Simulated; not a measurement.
Reactions of CH9AlSiSn (`[CH3][AlH][SiH2][SnH3]`).

Computed with an electronic-structure code on PBE0-D4/def2-TZVP structures; ΔE is electronic, products minus reactants. CCSD(T)/CBS adds triple-zeta CCSD(T) − MP2 to the extrapolated MP2 energy (def2 sets, frozen cores). This one scheme is used for every species, atoms too. DFT in def2-TZVPP. No spin–orbit coupling; open shells (•) take unrestricted orbitals. Spin–orbit coupling would lower the free atoms: a little for Al, C, Si; strongly for Sn. Elements past krypton have def2 core potentials. Bonds to Se, Sn are less sure, by a few kJ/mol each and by 10 to 20 or more in all where they break to atoms, as the def2 sets lack core-valence functions. Scalar relativity is left out up to krypton. Each species was taken in one conformer, which may not be the lowest.

```
                                                                                 reaction  CCSD(T)/CBS(def2) (kJ/mol)
`[CH3][AlH][SiH2][SnH3]` + `O[SiH2][SiH3]` → `[CH3][AlH][O][SiH2][SiH3]` + `[SiH3][SnH3]`                        -155
                  `[CH3][AlH][SiH2][SnH3]` + `C#CC` → `[CH3][AlH][SiH2]C` + `C#[C][SnH3]`                          12
              `[CH3][AlH][SiH2][SnH3]` + silanol → `[SiH3][O][SnH3]` + `[CH3][AlH][SiH3]`                           4
           `[CH3][AlH][SiH2][SnH3]` + fluoromethane → `[CH3][AlH][CH2]F` + `[SiH3][SnH3]`                          41
                                   `[CH3][AlH][SiH2][SnH3]` → Al• + C• + 9 H• + Si• + Sn•                           ?
                  `[CH3][AlH][SiH2][SnH3]` + `O=CO` → `O=C[O][SnH3]` + `[CH3][AlH][SiH3]`                          -8
            `[CH3][AlH][SiH2][SnH3]` + `C=C(C)F` → `C=[C](C)[AlH][CH3]` + `F[SiH2][SnH3]`                           ?
                   `[CH3][AlH][SiH2][SnH3]` + `NBN` → `[CH3][AlH][BH]N` + `N[SiH2][SnH3]`                         106
                          `[CH3][AlH][SiH2][SnH3]` + H–F → `[CH3][AlH][SiH2]F` + `[SnH4]`                         -69
                     `[CH3][AlH][SiH2][SnH3]` + H₂Se → `[CH3][AlH][SiH2][SeH]` + `[SnH4]`                           ?
```

(1) Fill in the missing values. (An estimate is asked.)

Largest T1 diagnostic: 0.018, for Al•.

## Answers

(1) The program gave: `[CH3][AlH][SiH2][SnH3]` → Al• + C• + 9 H• + Si• + Sn•: +3731.6 kJ/mol; `[CH3][AlH][SiH2][SnH3]` + `C=C(C)F` → `C=[C](C)[AlH][CH3]` + `F[SiH2][SnH3]`: -163.0 kJ/mol; `[CH3][AlH][SiH2][SnH3]` + H₂Se → `[CH3][AlH][SiH2][SeH]` + `[SnH4]`: -21.0 kJ/mol.

Wall-clock times of runs on species here (2 to 14 atoms): PBE0-D4/def2-TZVPP single point (25 runs), 0.15 to 6 s each on 2 to 4 threads; PBE0-D4/def2-TZVP relaxation (25 runs), 0.76 s to 3.3 min each on 2 to 4 threads; CCSD(T)/def2-TZVPP single point (25 runs), 0.25 s to 18 min each on 2 to 4 threads, plus one NVIDIA H100 GPU for 2 of the runs; PBE0-D4/def2-TZVP vibrational analysis (22 runs), 1.2 s to 4.4 min each on 2 to 4 threads. They ran on various AMD EPYC and Arm Neoverse processors (where recorded). Some hosts and some GPUs were shared, and the program was a development build.
